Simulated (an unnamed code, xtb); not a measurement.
One start, two levels: C2H12Si3 (intended: SMILES C[SiH2]C([SiH3])[SiH3]), positions of C1 and Si4 exchanged.

```xyz
17

C     -1.6804    -0.8777     1.3405
Si    -0.3833     1.0864    -0.5986
C     -0.3101    -0.6500     0.0922
Si     0.8448     1.2844    -1.9918
Si     1.3384    -0.9436     0.9230
H      0.6506     0.5152    -2.7669
H      0.7359     2.2944    -2.4371
H      1.8757     1.1648    -1.6008
H     -1.7338     1.3389    -1.1225
H     -0.0880     2.0591     0.4641
H     -0.4428    -1.3801    -0.7322
H     -2.9795    -0.6586     0.6874
H     -1.6310    -2.2453     1.8786
H     -1.5146     0.0873     2.4379
H      1.3581    -2.2930     1.5068
H      2.4198    -0.8346    -0.0667
H      1.5405     0.0524     1.9859
```
Charge 0, spin multiplicity 1.

With GFN2-xTB as run in xtb the first stationary point (minimum) lies 449.0 kcal/mol below the start; the exchanged atoms stay in their new sites, giving an isomer of the intended molecule (against the intended bonds: lost C1–Si2, C1–H6, C1–H7, C1–H8 …; formed C1–C3, C1–H12, C1–H13, C1–H14 …), SMILES C[C@H]([SiH3])[SiH2][SiH3]; point group C1.

Q: What does PBE0/def2-TZVP, restricted (unnamed code) give from the same start?

A: The same connectivity: the first stationary point (minimum) lies 330.8 kcal/mol below the start; it is the same isomer (against the intended bonds: lost C1–Si2, C1–H6, C1–H7, C1–H8 …; formed C1–C3, C1–H12, C1–H13, C1–H14 …), SMILES C[C@H]([SiH3])[SiH2][SiH3]; point group C1.
Bonds (Å): C1–C3 1.536, C1–H12 1.094, C1–H13 1.094, C1–H14 1.094, Si2–C3 1.886, Si2–Si4 2.346, Si2–H9 1.493, Si2–H10 1.492, C3–Si5 1.878, C3–H11 1.099, Si4–H6 1.489, Si4–H7 1.489, Si4–H8 1.488, Si5–H15 1.490 (the first ones only); angles (°): C3–C1–H12 111.6, C3–C1–H13 111.6, C3–C1–H14 111.3, H12–C1–H13 107.5, H12–C1–H14 107.2, H13–C1–H14 107.3, C3–Si2–Si4 114.0, C3–Si2–H9 108.9, C3–Si2–H10 109.4, Si4–Si2–H9 108.3, Si4–Si2–H10 108.9, H9–Si2–H10 107.1, C1–C3–Si2 111.1, C1–C3–Si5 111.6 (the first ones only). PBE0: Another start of this set ends 15.9 kcal/mol lower at this level (C[SiH2][Si@H](C)[SiH3]; C1). Bonds are judged by distance (1.2 times the sum of covalent radii, 1.32 for bridging hydrogen, 1.5 where pieces are held stiffly; atoms across a flat four-ring of two O, N, S or halogen bridges, and doubly bridged s-block atoms, are not joined).
